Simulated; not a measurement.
Dy III, configuration [Xe] 4f10. Method: scalar-relativistic Kohn-Sham, r2SCAN, spin-polarised, spherical densities, finite nucleus; open shells are filled with parallel spins first (spin-orbit coupling, left out, can overturn this in heavy ions); meta-GGA in the generalised Kohn-Sham scheme; Fermi nuclear charge, rms radius 5.2218 fm; computed with a radial shooting solver on a logarithmic mesh with Libxc functionals.

Normalised radial functions P(r) = r R(r), r in bohr:

r	5s down	5p down
0.001005	0.0449	0.0010
0.001524	0.0623	0.0021
0.002328	0.0850	0.0043
0.003529	0.1115	0.0087
0.00535	0.1386	0.0173
0.008175	0.1573	0.0343
0.01239	0.1488	0.0643
0.01878	0.0886	0.1120
0.0287	-0.0418	0.1737
0.04351	-0.1978	0.2126
0.06596	-0.2406	0.1545
0.1008	-0.0055	-0.0643
0.1528	0.3320	-0.2917
0.2316	0.1885	-0.1566
0.3539	-0.4343	0.3401
0.5365	-0.3315	0.3579
0.8132	0.6167	-0.3709
1.243	1.0162	-0.9149
1.884	0.5604	-0.7031
2.856	0.1228	-0.2456
4.364	0.0075	-0.0315

5s down: eigenvalue -63.169 eV, 4 radial nodes at r = 0.0256, 0.101, 0.265, 0.629 bohr, <r> = 1.32 bohr, 90 % of the charge inside 1.90 bohr. 5p down: eigenvalue -39.393 eV, 3 radial nodes at r = 0.0911, 0.267, 0.675 bohr, <r> = 1.55 bohr, 90 % of the charge inside 2.27 bohr.

Time and hardware: the run behind this needed 0.22 s of wall time on one thread (processor not recorded).
